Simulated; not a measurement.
All-electron atom: Tl2+ in [Kr] 4d10 4f14 5s2 5p4 5d10 6s1 5f2 (not the ground configuration).

Calculated with a radial shooting solver on a logarithmic mesh with Libxc functionals: scalar-relativistic Kohn-Sham, exchange-only B88, spin-polarised, spherical densities, finite nucleus; open shells are filled with parallel spins first (spin-orbit coupling, left out, can overturn this in heavy ions); Fermi nuclear charge, rms radius 5.4759 fm.

Energy parts (eV):
| part | energy |
|---|---|
| total | -550469.88 |
| kinetic | 619757.31 |
| electron-nucleus | -1369674.23 |
| Hartree | 209606.12 |
| exchange | -10159.08 |

Orbitals (lengths in bohr, moments of r in powers of bohr; <r^-3> diverges for s and p1/2; r(90%) holds 90 % of the orbital's charge):
orbital  occ.  eigenvalue (eV)  r(90%)  <r^-3>
1s up       1        -85631.27  0.0299       -
1s down     1        -85630.92  0.0299       -
2s up       1        -15281.14   0.107       -
2s down     1        -15280.95   0.107       -
2p up       3        -13154.61   0.102   28150
2p down     3        -13154.33   0.102   28150
3s up       1        -3677.733   0.260       -
3s down     1        -3677.499   0.260       -
3p up       3        -3065.340   0.268    6500
3p down     3        -3065.078   0.268    6499
3d up       5        -2429.306   0.252   795.5
3d down     5        -2429.049   0.252   795.6
4s up       1        -851.4903   0.561       -
4s down     1        -851.0514   0.561       -
4p up       3        -650.6265   0.605    1587
4p down     3        -650.1648   0.605    1588
4d up       5        -414.7726   0.655   171.2
4d down     5        -414.2319   0.654   171.4
5s up       1        -168.9917    1.23       -
5s down     1        -166.6028    1.23       -
4f up       7        -153.6950   0.742   34.25
4f down     7        -152.9891   0.739   34.38
5p up       3        -112.9168    1.42   299.8
5p down     1        -110.4921    1.42   299.6
5d up       5         -48.9214    1.89   22.06
5d down     5         -46.6199    1.89   21.93
6s up       1         -34.6075    2.98       -
6s down     0         -32.1344    2.95       -
5f up       2          -7.6446    6.16  0.2937

The highest occupied level is 5f up at -7.645 eV. The configuration is held as typed, so some empty levels lie below it. The density falls to 0.001 e/bohr^3 at r = 5.02 bohr. Summed over all electrons, <r^2> = 73.69 bohr^2, which gives a Langevin (diamagnetic) susceptibility term of -58.4 x 10^-6 cm^3/mol. The spin density at the nucleus is 317.9 e/bohr^3 (1s -4.7, 2s 1.8, 3s 2.2, 4s 1.6, 5s -8.1, 6s 325.0). Spin moment in Bohr magnetons: 5.

Run time: the run behind this took 0.4 s of wall time on one thread (processor not recorded).
